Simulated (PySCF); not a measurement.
Species: C₃H₁₁PSSi.
Bonds: C1–S2, S2–C3, C3–P4, P4–C5, P4–Si6. Hydrogens: H7, H8, H9 on C1; H10, H11 on C3; H12, H13, H14 on C5; H15, H16, H17 on Si6.

Level: wB97X-D/def2-SVPD in PySCF, non-relativistic, on one gas-phase PBE0-D3(BJ)/def2-SVP geometry that isn't relaxed in the solvent. The solvent is an IEF-PCM continuum (van der Waals radii × 1.2), and excitations are vertical TDDFT with non-equilibrium linear response and a frozen core. The model holds no explicit solvent molecules, cavitation or dispersion.

Gas-phase singlets (H = HOMO, L = LUMO):

```json
{"state": "S1", "E (eV)": "5.426", "λ (nm)": "229", "f": "0.006", "leading configurations": "H→L 56%, H→L+3 17%"}
{"state": "S2", "E (eV)": "5.767", "λ (nm)": "215", "f": "0.004", "leading configurations": "H→L+1 73%, H-1→L+1 9%"}
{"state": "S3", "E (eV)": "6.067", "λ (nm)": "204", "f": "0.095", "leading configurations": "H-1→L 28%, H→L 25%"}
{"state": "S4", "E (eV)": "6.209", "λ (nm)": "200", "f": "0.054", "leading configurations": "H-1→L+1 40%, H→L+2 21%"}
{"state": "S5", "E (eV)": "6.469", "λ (nm)": "192", "f": "0.007", "leading configurations": "H-1→L 32%, H→L+3 28%"}
```

Give the list for acetonitrile (ε = 35.69), n² = 1.81.

```
state  E (eV)  λ (nm)      f  leading configurations  change by rank (eV)
   S1   5.493     226  0.010      H→L 52%, H→L+3 15%               +0.067
   S2   5.822     213  0.005               H→L+1 68%               +0.055
   S3   6.088     204  0.164    H→L+3 30%, H-1→L 26%               +0.021
   S4   6.220     199  0.073  H-1→L+1 44%, H→L+2 24%               +0.011
   S5   6.483     191  0.021    H-1→L 37%, H→L+2 16%               +0.014
```

The ground-state energy changes by -0.176 eV from gas to acetonitrile. By how much does the total energy of gas-phase S1 change?

E(S1) = E(S0) + excitation energy, so it changes by -0.176 + 0.067 = -0.109 eV: it is lowered less than the ground state, which is what a blue shift means. This is the vertical state, with the slow part of the continuum still set for S0.

How do the frontier levels move from gas to acetonitrile?

```csv
orbital,gas (eV),solvent (eV),change (eV)
LUMO+2,2.14,2.25,+0.11
LUMO+1,2.03,2.09,+0.06
LUMO,1.74,1.77,+0.03
HOMO,-8.13,-8.16,-0.03
HOMO-1,-8.68,-8.68,0.00
HOMO-2,-10.51,-10.43,+0.08
HOMO-3,-10.71,-10.68,+0.03
```

The HOMO–LUMO gap goes from 9.87 to 9.93 eV. Rows go by rank; for LUMO, LUMO+1 and LUMO+2 the atom shares or the degeneracy differ between the runs, so the row needn't follow one orbital.

Shape of the structure used: `[CH3:1][S:2][CH2:3][P:4]([CH3:5])[SiH3:6]`: C1–S2–C3–P4 61°, S2–C3–P4–C5 155°.

wB97X-D is run here without its empirical dispersion term; that term would change no orbital, density or response property at a fixed geometry.

Cost: of two timed runs behind this (TDDFT wB97X-D/def2-SVPD; inputs of 17 atoms), the shorter took 41 s of wall time and the longer 2.4 min, on one thread of Arm Neoverse V2. The hosts were shared, so the times are rough.
